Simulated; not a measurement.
The thorium ion Th4+, configuration [Xe] 4f14 5d10 6s1 6p6 5f1 (not the ground configuration).

Method: scalar-relativistic Kohn-Sham, r2SCAN, spin-polarised, spherical densities, finite nucleus; open shells are filled with parallel spins first (spin-orbit coupling, left out, can overturn this in heavy ions); meta-GGA in the generalised Kohn-Sham scheme; Fermi nuclear charge, rms radius 5.7848 fm; computed with a radial shooting solver on a logarithmic mesh with Libxc functionals.

Energy parts (hartree):
part                       energy
total                 -26432.6933
kinetic                30778.8476
electron-nucleus      -66526.2532
Hartree                 9767.5933
exchange-correlation    -452.8810

Orbitals (lengths in bohr, moments of r in powers of bohr; r(90%) holds 90 % of the orbital's charge):
orbital,occ.,eigenvalue (hartree),<r^2>,<r^4>,r(90%)
1s up,1,-4045.002,0.0002786,2.204e-07,0.0261
1s down,1,-4044.999,0.0002786,2.204e-07,0.0261
2s up,1,-752.4088,0.004173,0.00003049,0.0924
2s down,1,-752.4080,0.004173,0.00003049,0.0924
2p up,3,-630.1424,0.003690,0.00002718,0.0897
2p down,3,-630.1412,0.003690,0.00002718,0.0897
3s up,1,-190.0086,0.02669,0.001075,0.224
3s down,1,-190.0028,0.02669,0.001075,0.224
3p up,3,-155.7385,0.02841,0.001264,0.234
3p down,3,-155.7325,0.02840,0.001264,0.234
3d up,5,-124.8389,0.02365,0.0009765,0.220
3d down,5,-124.8341,0.02365,0.0009764,0.220
4s up,1,-48.98280,0.1240,0.02202,0.474
4s down,1,-48.97665,0.1240,0.02202,0.474
4p up,3,-37.73433,0.1439,0.03025,0.514
4p down,3,-37.72853,0.1439,0.03024,0.514
4d up,5,-25.98131,0.1580,0.03856,0.548
4d down,5,-25.97471,0.1579,0.03854,0.548
4f up,7,-13.41892,0.1611,0.04698,0.576
4f down,7,-13.41057,0.1610,0.04691,0.576
5s up,1,-11.75902,0.5468,0.4203,0.988
5s down,1,-11.73913,0.5458,0.4179,0.987
5p up,3,-8.34171,0.6939,0.6903,1.12
5p down,3,-8.31581,0.6905,0.6817,1.12
5d up,5,-4.61325,0.9849,1.475,1.36
5d down,5,-4.57155,0.9746,1.443,1.35
5f up,1,-1.31874,2.518,11.58,2.28
5f down,0,-1.25786,2.557,12.14,2.31
6s up,1,-2.94264,2.586,9.390,2.15
6s down,0,-2.85595,2.637,9.842,2.18
6p up,3,-2.06746,3.616,18.54,2.55
6p down,3,-2.00635,3.726,19.72,2.60
6d up,0,-1.14705,6.435,60.96,3.45
6d down,0,-1.11642,6.508,62.40,3.47
7s up,0,-1.02792,11.13,170.8,4.44
7s down,0,-0.99840,11.16,174.6,4.48
7p up,0,-0.78324,16.50,371.5,5.39

The highest occupied level is 5f up at -35.885 eV. The configuration is held as typed, so some empty levels lie below it. Summed over all electrons, <r^2> = 47.61 bohr^2, which gives a Langevin (diamagnetic) susceptibility term of -37.7 x 10^-6 cm^3/mol. The electron density at the nucleus is 5.724e+06 e/bohr^3 (large components only). The density falls to 0.001 e/bohr^3 at r = 3.52 bohr.

Run time: the run behind this needed 0.48 s on one thread (processor not recorded).
